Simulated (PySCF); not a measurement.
Excitations are Tamm–Dancoff values on a coarser integration grid. The basis has no diffuse functions, so Rydberg states are missing or too high.

Cartesian coordinates (Å):
```xyz
54

Si     1.1642     1.2302     1.2113
Si     1.2334    -1.1652    -1.1849
Si    -1.2316     1.1641    -1.1860
Si    -1.1645    -1.2313     1.2102
S      2.5445     0.0517     0.0220
S     -0.0539     2.5432     0.0064
S     -0.0008    -0.0005     2.5581
S     -2.5437    -0.0528     0.0197
S      0.0546    -2.5442     0.0064
S      0.0016    -0.0004    -2.5311
C      2.2419     2.3092     2.2961
C      2.7880     1.7899     3.4913
C      3.6219     2.5822     4.2936
C      3.9203     3.9001     3.9110
C      3.3839     4.4255     2.7247
C      2.5497     3.6348     1.9205
H      2.5553     0.7581     3.7997
H      4.0395     2.1693     5.2244
H      4.5739     4.5216     4.5422
H      3.6145     5.4588     2.4240
H      2.1310     4.0540     0.9918
C      2.3022    -2.2462    -2.2763
C      1.6914    -3.0284    -3.2830
C      2.4669    -3.8584    -4.1049
C      3.8596    -3.9166    -3.9314
C      4.4759    -3.1437    -2.9349
C      3.7017    -2.3130    -2.1107
H      0.5998    -2.9852    -3.4270
H      1.9822    -4.4630    -4.8866
H      4.4677    -4.5680    -4.5776
H      5.5672    -3.1867    -2.7977
H      4.1928    -1.7100    -1.3304
C     -2.2996     2.2457    -2.2776
C     -3.7000     2.3074    -2.1173
C     -4.4735     3.1388    -2.9413
C     -3.8557     3.9175    -3.9324
C     -2.4621     3.8644    -4.1006
C     -1.6873     3.0336    -3.2789
H     -4.1922     1.6998    -1.3413
H     -5.5654     3.1778    -2.8082
H     -4.4633     4.5696    -4.5784
H     -1.9763     4.4736    -4.8780
H     -0.5950     2.9944    -3.4185
C     -2.2437    -2.3098     2.2940
C     -2.5505    -3.6358     1.9189
C     -3.3865    -4.4258     2.7220
C     -3.9255    -3.8993     3.9067
C     -3.6278    -2.5812     4.2888
C     -2.7922    -1.7896     3.4876
H     -2.1299    -4.0557     0.9914
H     -3.6165    -5.4594     2.4216
H     -4.5805    -4.5202     4.5370
H     -4.0475    -2.1674     5.2183
H     -2.5603    -0.7574     3.7956
```
Charge 0, spin multiplicity 1.

**Question.** What total energy, S1 oscillator strength and S1 excitation (TDA) does PBE-D3(BJ)/def2-SVP (PySCF) give?

**Answer.** 
- total energy = -4469.7163 Ha
- S1 oscillator strength = 0.001
- S1 excitation (TDA) = 3.89 eV
